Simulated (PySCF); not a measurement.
Intended: scandium atom (Sc), doublet, CAMB3LYP/6-31G* in PySCF.

Input for PySCF:
```python
from pyscf import gto, scf, dft

mol = gto.M(
    atom='''
Sc    0.000000    0.000000    0.000000
''',
    basis='6-31g*',
    charge=0,
    spin=1,
    verbose=4,
)

mf = dft.UKS(mol)
mf.xc = 'camb3lyp'
mf.omega = 0.6236
mf.kernel()
```

It wrote (shortened):

```
PySCF version 2.14.0

[INPUT] verbose = 4
[INPUT] num. atoms = 1
[INPUT] num. electrons = 21
[INPUT] charge = 0
[INPUT] spin (= nelec alpha-beta = 2S) = 1
[INPUT] symmetry False subgroup None
[INPUT] Mole.unit = angstrom
[INPUT] Symbol           X                Y                Z      unit          X                Y                Z       unit  Magmom
[INPUT]  1 Sc     0.000000000000   0.000000000000   0.000000000000 AA    0.000000000000   0.000000000000   0.000000000000 Bohr   0.0

nuclear repulsion = 0
number of shells = 12
number of NR pGTOs = 97
number of NR cGTOs = 34
basis = 6-31g*
ecp = {}

******** <class 'pyscf.dft.uks.UKS'> ********
method = UKS
initial guess = minao
damping factor = 0
level_shift factor = 0
DIIS = <class 'pyscf.scf.diis.CDIIS'>
diis_start_cycle = 1
diis_space = 8
diis_damp = 0
SCF conv_tol = 1e-09
SCF conv_tol_grad = None
SCF max_cycles = 50
direct_scf = True
direct_scf_tol = 1e-13
number electrons alpha = 11  beta = 10
XC library pyscf.dft.libxc version 7.1.2
    S. Lehtola, C. Steigemann, M. J. T. Oliveira, and M. A. L. Marques,  SoftwareX 7, 1–5 (2018)
XC functionals = camb3lyp
    T. Yanai, D. P. Tew, and N. C. Handy,  Chem. Phys. Lett. 393, 51 (2004)
radial grids:
    Treutler-Ahlrichs [JCP 102, 346 (1995); DOI:10.1063/1.469408] (M4) radial grids

becke partition: Becke, JCP 88, 2547 (1988); DOI:10.1063/1.454033
pruning grids: <function nwchem_prune>
grids dens level: 3
symmetrized grids: False
atomic radii adjust function: <function treutler_atomic_radii_adjust>
small_rho_cutoff = 0
Set gradient conv threshold to 3.16228e-05
tot grids = 20640
init E= -760.280986220981

cycle= 1 E= -760.534685447366  delta_E= -0.254  |g|= 0.182  |ddm|= 1.06
cycle= 2 E= -760.560101825775  delta_E= -0.0254  |g|= 0.0313  |ddm|= 0.654
cycle= 3 E= -760.560731239739  delta_E= -0.000629  |g|= 0.00328  |ddm|= 0.0475
cycle= 4 E= -760.560775667197  delta_E= -4.44e-05  |g|= 0.00135  |ddm|= 0.0254
cycle= 5 E= -760.560791875083  delta_E= -1.62e-05  |g|= 0.000878  |ddm|= 0.00831
cycle= 6 E= -760.560803164765  delta_E= -1.13e-05  |g|= 0.000335  |ddm|= 0.0106
cycle= 7 E= -760.56080471426  delta_E= -1.55e-06  |g|= 0.000189  |ddm|= 0.00379
cycle= 8 E= -760.560805378102  delta_E= -6.64e-07  |g|= 8.03e-05  |ddm|= 0.00277
cycle= 9 E= -760.560805500813  delta_E= -1.23e-07  |g|= 2.93e-05  |ddm|= 0.00161
cycle= 10 E= -760.560805506769  delta_E= -5.96e-09  |g|= 2.84e-05  |ddm|= 0.000137
cycle= 11 E= -760.560805518186  delta_E= -1.14e-08  |g|= 2.75e-05  |ddm|= 0.000237
cycle= 12 E= -760.56080560284  delta_E= -8.47e-08  |g|= 2.07e-05  |ddm|= 0.00202
cycle= 13 E= -760.56080569996  delta_E= -9.71e-08  |g|= 9.09e-06  |ddm|= 0.00437
cycle= 14 E= -760.560805704242  delta_E= -4.28e-09  |g|= 6.87e-06  |ddm|= 0.000565
cycle= 15 E= -760.560805706249  delta_E= -2.01e-09  |g|= 6.22e-06  |ddm|= 0.000403
cycle= 16 E= -760.560805706746  delta_E= -4.97e-10  |g|= 6.15e-06  |ddm|= 7.63e-05
Extra cycle  E= -760.560805706952  delta_E= -2.06e-10  |g|= 6.15e-06  |ddm|= 1.86e-05
converged SCF energy = -760.560805706952  <S^2> = 0.7539887  2S+1 = 2.0039847
```

Question: Why isn't this the intended calculation, and what should change?

Answer: Omega was given in inverse ångström, but PySCF reads inverse bohr. The run ends without an error, but with the wrong result: -760.56081 Eh against -760.58617 Eh for the correct input (15.92 kcal/mol). Mend: drop the line or give bohr^-1.
```diff
 mf.xc = 'camb3lyp'
-mf.omega = 0.6236
 mf.kernel()
```
